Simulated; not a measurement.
Reactions of CH₆OSeSi (`CO[SiH2][SeH]`).

Isolated molecules relaxed with PBE0-D4/def2-TZVP; ΔE leaves out vibrations. CCSD(T)/CBS adds triple-zeta CCSD(T) − MP2 to the extrapolated MP2 energy (def2 sets, frozen cores). This one scheme is used for every species. Functionals use def2-TZVPP. Open shells (•) are unrestricted, without spin–orbit coupling. For Se outer-core shells are correlated without core-valence functions, which leaves a few kJ/mol of doubt a bond. Scalar relativity is left out up to krypton. Each species was taken in one conformer, which may not be the lowest.

| reaction | MP2/CBS(def2) (eV) | HF/CBS(def2) (eV) | r2SCAN-D4 (eV) |
| --- | --- | --- | --- |
| `CO[SiH2][SeH]` → `[SeH]`• + `CO[SiH2]`• | 3.92 | 2.53 | 3.53 |
| `CO[SiH2][SeH]` + HCl → `Cl[SiH2][SeH]` + CH₃OH | -0.02 | 0.04 | 0.00 |
| `CO[SiH2][SeH]` + `OPO` → `OP(O)[SeH]` + `CO[SiH3]` | 0.41 | 0.48 | 0.30 |
| `CO[SiH2][SeH]` → `OC[SiH2][SeH]` | 1.16 | 1.30 | 1.13 |
| `CO[SiH2][SeH]` + `NC[SiH2]O` → `CO[SiH2]CN` + `O[SiH2][SeH]` | 0.00 | -0.01 | 0.00 |
| `CO[SiH2][SeH]` → `C[O]`• + `[SiH2][SeH]`• | 5.48 | 3.66 | 4.57 |
| `CO[SiH2][SeH]` + CH₃OH → `CO[SiH2]OC` + H₂Se | -0.46 | -0.65 | -0.49 |

Q: Give the CCSD(T)/CBS values in the same order. (Best estimate.)

A: Computed: 3.77, 0.01, 0.41, 1.13, 0.00, 5.06, -0.49 eV.

Largest T1 diagnostic: 0.019, for `C[O]`•.

Wall times of runs on species here (2 to 14 atoms): PBE0-D4/def2-TZVPP single point (17 runs), 0.2 to 4.4 s each; PBE0-D4/def2-TZVP vibrational analysis (16 runs), 1.5 s to 4.2 min each. They ran on 2 to 4 threads of various AMD EPYC, Arm Neoverse and Intel Xeon processors (where recorded). Some hosts were shared with other jobs. The program was a development build.
